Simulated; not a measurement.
`BO[SiH2]S` + `BCCl` → `S[SiH2]BCCl` + `BO`  (formal exchange of groups at the Si–O bond)

Program: an electronic-structure code. Geometries: PBE0-D4/def2-TZVP. ΔE: electronic, gas phase. CBS: MP2 limit from def2 TZ/QZ plus the TZ coupled-cluster correction, frozen cores. This one scheme is used for every species. DFT in def2-TZVPP. B3LYP here is the variant with VWN-RPA as its local correlation; programs differ in this. Each species was taken in one conformer, which may not be the lowest. Close contacts that the SMILES don't draw, and that count in the energies: Cl···B 2.14 Å in `S[SiH2]BCCl`.

`BO[SiH2]S`:

Cartesian coordinates in Å:
```
B 1.462 1.131 -0.129
O 0.858 -0.074 -0.063
Si -0.629 -0.520 0.509
S -2.054 -0.718 -1.051
H 0.914 2.104 0.322
H 2.545 1.191 -0.637
H -0.424 -1.810 1.200
H -1.171 0.529 1.404
H -1.501 -1.835 -1.554
```

`BCCl`:

Z-matrix (Å, degrees):
```
C
Cl 1 1.783
B 1 1.549 2 116.9
H 1 1.096 2 107.6 3 -123.7
H 1 1.096 2 107.6 3 123.6
H 3 1.192 1 122.9 2 0.1
H 3 1.198 1 116.7 2 -180.0
```

`S[SiH2]BCCl`:

```xyz
11

S     1.156    1.430   -1.606
Si   -0.293    1.451   -0.011
B    -0.512   -0.358    0.834
C     0.527   -1.481    0.543
Cl   -0.765   -1.810   -0.713
H     0.493    0.521   -2.342
H    -1.577    2.030   -0.493
H     0.296    2.409    0.967
H    -1.367   -0.577    1.641
H     0.597   -2.360    1.177
H     1.443   -1.255    0.004
```

`BO`:

Z-matrix (Å, degrees):
```
B
O 1 1.348
H 1 1.196 2 116.8
H 1 1.202 2 120.7 3 -180.0
H 2 0.961 1 113.5 3 180.0
```

| level | ΔE (kJ/mol) | difference from CCSD(T)/CBS |
| --- | --- | --- |
| PBE-D4 | 57.7 | -29.4 |
| PBE0-D4 | 69.4 | -17.7 |
| B3LYP-D4 | 91.7 | 4.6 |
| ωB97M-V | 88.9 | 1.8 |
| B2PLYP | 98.0 | 10.9 |
| PBE | 63.7 | -23.4 |
| PBE0 | 74.8 | -12.3 |
| HF/def2-TZVPP | 143.9 | 56.8 |
| MP2/def2-TZVPP | 86.8 | -0.3 |
| CCSD/def2-TZVPP | 95.9 | 8.8 |
| CCSD(T)/def2-TZVPP | 86.1 | -1.0 |
| HF/def2-QZVPP | 146.8 | 59.7 |
| MP2/def2-QZVPP | 88.4 | 1.3 |
| SCS-MP2/def2-QZVPP | 99.9 | 12.8 |
| HF/CBS(def2) | 147.2 | 60.1 |
| CCSD/CBS(def2) | 97.0 | 9.9 |
| CCSD(T)/CBS | 87.1 | 0 |

Largest T1 diagnostic among the species: 0.014.

From PBE to PBE0 (25 % exact exchange), in def2-TZVPP and without D4, ΔE moves by +11.1 kJ/mol. In def2-TZVPP, CCSD(T) changes the Hartree–Fock value by −57.8 kJ/mol (the triples alone add −9.8 kJ/mol) and MP2 changes it by −57.2 kJ/mol.

CCSD(T)/CBS has its own doubt, a few kJ/mol and more with outer-core shells, so smaller differences from it don't rank the levels.

Wall-clock times of runs on species here (5 to 11 atoms): PBE-D4/def2-TZVPP single point (4 runs), 0.75 to 3.7 s each on 2 to 4 threads; B3LYP-D4/def2-TZVPP single point (4 runs), 0.85 to 8 s each on 2 to 4 threads; wB97M-V/def2-TZVPP single point (4 runs), 2.7 to 16 s each on 2 to 4 threads; MP2/def2-QZVPP single point (3 runs), 8.5 to 30 s each on 2 to 4 threads; CCSD(T)/def2-QZVPP single point, 37 s on 2 threads; PBE0-D4/def2-TZVP vibrational analysis (3 runs), 13 s to 2.5 min each on 2 threads. They ran on Arm Neoverse V1 or Intel Xeon Platinum 8175M (where recorded). Some hosts were shared, and the program was a development build.
